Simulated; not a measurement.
Species: C₄H₄N₂, charge 0, singlet. C4H4N2 (pyrimidine, SMILES c1cncnc1).
B3LYP-D3(BJ)/def2-TZVP minimum from the program:
```
C
H 1 1.0812
C 1 1.3873 2 121.69
N 3 1.3327 1 122.14 2 180.00
C 4 1.3317 3 116.11 1 0.00
N 5 1.3317 4 126.86 3 0.00
C 6 1.3327 5 116.11 4 0.00
H 5 1.0847 6 116.57 7 180.00
H 7 1.0850 6 116.65 5 180.00
H 3 1.0850 4 116.65 5 180.00
```

Atomisation energy term by term, kcal/mol (programs: the program). Radicals and triplets start from unrestricted determinants; spin-orbit coupling is neglected. Cores are frozen in correlated methods. Rows without X2C or -DK are non-relativistic. CBS(X,Y): correlation extrapolated as X^-3, Hartree-Fock from the larger set. A bracket is a step between two methods taken in the basis named. '+ core + X2C': CCSD(T) terms for core correlation (cc-pwCVTZ) and scalar relativity (cc-pVTZ-DK). Where a partner has so few electrons that a lower coupled-cluster level is exact, that level stands in. The restricted determinant of C4H4N2 (c1cncnc1, singlet) is unstable towards broken spin symmetry in at least one set run.

```
term                                                basis  kcal/mol
-----------------------  --------------------------------  --------
Hartree-Fock                                      cc-pVQZ    763.50
CCSD correlation                     CBS(cc-pVTZ,cc-pVQZ)    313.54
(T)                                  CBS(cc-pVTZ,cc-pVQZ)     29.38
CCSDT(Q) - CCSD(T)                                cc-pVDZ      0.92
core correlation                                cc-pwCVTZ      5.68
scalar relativity                         X2C, cc-pVTZ-DK     -1.04
minus zero-point energy  B3LYP-D3(BJ)/def2-TZVP, harmonic    -48.26
sum: D0                                                      1063.7
```
